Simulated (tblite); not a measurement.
Input of a run (GFN2-xTB geometry optimisation, gas phase (tblite 0.8.0)), started from a force field or distance geometry:
```
{"job": {"kind": "relax", "xc": "GFN2-xTB", "basis": "xTB"}, "charge": 1, "multiplicity": 2}
C      2.698000     0.006400     0.223700
C      1.363500    -0.492200    -0.276100
O      1.211300    -1.567300    -0.837500
O      0.389100     0.420400    -0.010400
C     -0.928300    -0.034500    -0.324200
C     -1.849600     1.180000    -0.337800
C     -1.457700    -1.040300     0.674700
O     -0.911500    -1.306700     1.752500
H      2.970500     0.911200    -0.320700
H      3.451100    -0.753700     0.057800
H      2.631500     0.206900     1.296100
H     -0.944200    -0.495300    -1.325700
H     -1.856800     1.670600     0.656100
H     -1.490200     1.923900    -1.061200
H     -2.877000     0.912400    -0.583100
H     -2.407400    -1.532900     0.404400
```

Output (eV, eV/Å):
```
step      E/eV     max force
  0    -719.40019    4.462
  1    -719.44731    6.431
  2    -719.64698    1.049
  3    -719.66244    0.543
  4    -719.67234    0.420
  5    -719.67742    0.297
  6    -719.68500    0.166
  7    -719.68716    0.177
  8    -719.69025    0.121
  9    -719.69160    0.093
 10    -719.69285    0.097
 11    -719.69368    0.101
 12    -719.69447    0.073
 13    -719.69517    0.061
 14    -719.69575    0.054
 15    -719.69615    0.050
 16    -719.69647    0.055
 17    -719.69683    0.056
 18    -719.69727    0.061
 19    -719.69776    0.056
 20    -719.69827    0.048
 21    -719.69887    0.062
 22    -719.69966    0.080
 23    -719.70060    0.099
 24    -719.70154    0.098
 25    -719.70246    0.087
 26    -719.70340    0.099
 27    -719.70450    0.119
 28    -719.70584    0.120
 29    -719.70735    0.107
 30    -719.70880    0.132
 31    -719.70919    0.295
 32    -719.71014    0.274
 33    -719.71122    0.062
 34    -719.71169    0.045
 35    -719.71266    0.066
 36    -719.71296    0.066
 37    -719.71359    0.046
 38    -719.71391    0.042
 39    -719.71425    0.042
 40    -719.71456    0.050
 41    -719.71487    0.051
 42    -719.71511    0.096
 43    -719.71535    0.043
 44    -719.71556    0.032
 45    -719.71577    0.021
 46    -719.71583    0.020
 47    -719.71590    0.017
 48    -719.71594    0.014
 49    -719.71597    0.011
 50    -719.71600    0.012
 51    -719.71602    0.014
 52    -719.71604    0.016
 53    -719.71606    0.015
 54    -719.71608    0.010
 55    -719.71610    0.008
```

Summarise the run.

The energy falls by 30.5 kJ/mol over 55 L-BFGS steps, the largest force on an atom goes from 4.46 to 0.008 eV/Å, and the atoms move by 0.169 Å rms after alignment. The bond that changes most is C5–C7 (ends: carbon bonded to 2 C, O and H; carbon bonded to C, O and H), which lengthens by 0.074 Å. Bonds longer at the end by more than 0.005 Å: 3 of 15; shorter: 7. Among the angles that change most is C7–C5–H12, from 108.5° to 99.9°. Among the dihedrals that turn most is H12–C5–C7–O8, from 132° to 104°. The energy never rose by more than 1e-5 eV on the way. The first step brought 15 % of the lowering.

What are the final bond lengths?

C1–C2 1.486 Å, C2=O3 1.197 Å, C2–O4 1.369 Å, O4–C5 1.382 Å, C5–C6 1.504 Å, C5–C7 1.587 Å, C7=O8 1.171 Å, C1–H9 1.092 Å, C1–H10 1.087 Å, C1–H11 1.089 Å, C5–H12 1.114 Å, C6–H13 1.091 Å, C6–H14 1.093 Å, C6–H15 1.087 Å, C7–H16 1.102 Å. Numbering counts from 1 in the input's order; the species is `CC(=[O+])O[C@H](C)C=O` [radical].

GFN2-xTB frequencies show an imaginary mode (29i cm⁻¹), so the point is no minimum at that level. 2 starts were optimised and ended at 0.00 and 0.02 kcal/mol (GFN2-xTB); the lowest of these is shown.

One conformer stands for the species.

These are computed values.

Wall-clock times with 16 atoms in the input: GFN2-xTB geometry optimisation, 0.36 s; GFN2-xTB harmonic vibrations run, 0.51 s. They ran on one thread of Arm Neoverse V1. The times give a sense of scale, and aren't a controlled comparison. The hosts were shared, so the times are rough.
